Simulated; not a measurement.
All-electron atom: the gold ion Au4+ in [Xe] 4f14 5d7 (the NIST ground configuration).

All-electron calculation, scalar-relativistic Kohn-Sham, LDA (Slater exchange, Perdew-Wang correlation), spin-polarised, spherical densities, finite nucleus; open shells are filled with parallel spins first (spin-orbit coupling, left out, can overturn this in heavy ions); Fermi nuclear charge, rms radius 5.4371 fm. Program: a radial shooting solver on a logarithmic mesh with Libxc functionals.

Energy parts (Ry):
part                       energy
total                 -37986.0359
kinetic                42467.0048
electron-nucleus      -94226.8827
Hartree                14473.8566
exchange-correlation    -700.0145

Orbitals (lengths in bohr, moments of r in powers of bohr):
| orbital | occ. | eigenvalue (Ry) | <1/r> | <r^2> | <r> |
|---|---|---|---|---|---|
| 1s up | 1 | -5933.533 | 95.62 | 0.0003938 | 0.01688 |
| 1s down | 1 | -5933.532 | 95.62 | 0.0003938 | 0.01688 |
| 2s up | 1 | -1050.327 | 22.43 | 0.006003 | 0.07118 |
| 2s down | 1 | -1050.308 | 22.43 | 0.006003 | 0.07118 |
| 2p up | 3 | -909.2526 | 19.97 | 0.005049 | 0.06426 |
| 2p down | 3 | -909.2369 | 19.97 | 0.005049 | 0.06426 |
| 3s up | 1 | -250.8623 | 8.313 | 0.03873 | 0.1840 |
| 3s down | 1 | -250.8526 | 8.314 | 0.03873 | 0.1840 |
| 3p up | 3 | -209.9229 | 7.589 | 0.03978 | 0.1852 |
| 3p down | 3 | -209.9127 | 7.589 | 0.03978 | 0.1852 |
| 3d up | 5 | -166.0207 | 7.144 | 0.03293 | 0.1677 |
| 3d down | 5 | -166.0063 | 7.144 | 0.03293 | 0.1677 |
| 4s up | 1 | -57.45010 | 3.567 | 0.1873 | 0.4073 |
| 4s down | 1 | -57.43053 | 3.567 | 0.1873 | 0.4073 |
| 4p up | 3 | -44.01369 | 3.221 | 0.2140 | 0.4338 |
| 4p down | 3 | -43.99399 | 3.221 | 0.2139 | 0.4338 |
| 4d up | 5 | -27.85276 | 2.886 | 0.2431 | 0.4586 |
| 4d down | 5 | -27.82951 | 2.887 | 0.2429 | 0.4584 |
| 5s up | 1 | -11.87655 | 1.470 | 0.9511 | 0.9213 |
| 5s down | 1 | -11.75578 | 1.476 | 0.9460 | 0.9187 |
| 4f up | 7 | -9.89686 | 2.463 | 0.3009 | 0.4984 |
| 4f down | 7 | -9.86509 | 2.467 | 0.2990 | 0.4971 |
| 5p up | 3 | -8.25914 | 1.258 | 1.253 | 1.055 |
| 5p down | 3 | -8.11705 | 1.263 | 1.248 | 1.052 |
| 5d up | 5 | -4.13081 | 0.9384 | 2.184 | 1.381 |
| 5d down | 2 | -3.97761 | 0.9364 | 2.210 | 1.387 |
| 6s up | 0 | -3.35018 | 0.6032 | 5.057 | 2.133 |
| 6s down | 0 | -3.25108 | 0.5934 | 5.194 | 2.161 |
| 6p up | 0 | -2.50985 | 0.5065 | 7.106 | 2.526 |
| 6p down | 0 | -2.44073 | 0.4957 | 7.352 | 2.570 |
| 6d up | 0 | -1.54448 | 0.3768 | 13.30 | 3.444 |
| 6d down | 0 | -1.51358 | 0.3689 | 13.82 | 3.511 |
| 5f up | 0 | -1.36727 | 0.4216 | 9.784 | 2.912 |
| 5f down | 0 | -1.30702 | 0.3971 | 10.88 | 3.073 |

The highest occupied level is 5d down at -54.118 eV. Summed over all electrons, <r^2> = 33.72 bohr^2, which gives a Langevin (diamagnetic) susceptibility term of -26.7 x 10^-6 cm^3/mol. For comparison, the ionisation energy in NIST's Atomic Spectra Database is 60 eV (theoretical). In exact Kohn-Sham theory the highest level is minus the ionisation energy, but local and semilocal functionals leave it too shallow, through self-interaction and a potential that decays too fast; potentials with the right tail come closer. The spin density at the nucleus is -16.37 e/bohr^3 (1s -0.43, 2s -1.80, 3s -0.17, 4s 1.17, 5s -15.13). The electron density at the nucleus is 2.292e+06 e/bohr^3 (large components only).

Cost: the calculation behind this took 0.28 s of wall time on one thread (processor not recorded).
